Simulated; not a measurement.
Two structures of CH7BOSe, closed shell, reached by relaxing down either side of one saddle point (PBE0-D4/def2-TZVP). Energies are electronic, without zero-point energy. Computed with an electronic-structure code (basis: def2-TZVPP and def2-QZVPP); correlated methods freeze the cores. Filled d shells of the heavier atoms are correlated. The def2 sets are not built for correlating such inner shells, so the correlated values are less sure here. Extrapolation: Hartree–Fock as exp(−7.88 √X), correlation as X^−2.97. First:

```xyz
11
angstrom
B -1.0825 -0.0100 0.0916
O -0.2505 -0.4019 1.0725
C 0.6099 -1.5079 0.9126
H -1.7636 0.9505 0.3114
H -1.1993 -0.6686 -0.9086
H 0.6376 2.7994 -0.4026
Se 0.8770 1.8904 -1.5283
H 0.5109 -2.1608 1.7820
H 0.3723 -2.0694 0.0043
H 1.6427 -1.1546 0.8557
H -0.3545 2.3328 -2.1905
```

Second:

B1  (-0.735, 0.286, -0.768)
O2  (0.232, 0.147, 0.551)
C3  (0.582, -1.179, 0.968)
H4  (-1.846, 0.370, -0.330)
H5  (-0.483, -0.673, -1.450)
H6  (1.010, 0.685, 0.321)
Se7  (-0.014, 1.937, -1.680)
H8  (1.192, -1.115, 1.869)
H9  (-0.354, -1.688, 1.187)
H10  (1.108, -1.703, 0.169)
H11  (-0.692, 2.932, -0.838)
(Å)

(1) Which bonds change from the first to the second?

(2) Give the saddle point's structure and its height above each. (Judge from chemistry; the value comes from the calculation.)

No T1 diagnostic of these runs exceeds 0.012.

## Answers

(1) CH₅BO ([BH2][O][CH3]) + H₂Se → BH₃Se ([BH2][SeH]) + CH₄O ([CH3][OH]) (still joined by a long B–O bond); bonds formed: B1–Se7, O2–H6; bonds broken: H6–Se7; bonds weakened to dative contacts: B1–O2.

(2) The calculation gives: 0.934 eV above the first and 0.797 eV above the second (CCSD(T) at an estimated basis limit (MP2 extrapolated from triple and quadruple zeta, plus CCSD(T) − MP2 in triple zeta)).
B1  (-0.959, 0.119, -0.498)
O2  (-0.134, 0.024, 0.739)
C3  (0.660, -1.141, 0.881)
H4  (-1.983, 0.715, -0.348)
H5  (-0.913, -0.839, -1.217)
H6  (0.563, 1.001, 0.062)
Se7  (0.445, 1.644, -1.449)
H8  (1.200, -1.074, 1.825)
H9  (0.022, -2.027, 0.888)
H10  (1.378, -1.237, 0.057)
H11  (-0.279, 2.815, -0.941)
(Å)

Labels in which every atom is bracketed show which atoms are joined, not bond orders.

For scale, one of the runs: CCSD(T)/def2-TZVPP, 239 basis functions, launched by `dft run in.yaml --threads 8 --pin off --events-out ev --progress --plain --max-ram 19148MiB`. Time: 23 s of wall clock on 8 CPU threads of an Intel Xeon 6975P-C; the host was shared. Peak host memory: 5.3 GiB.
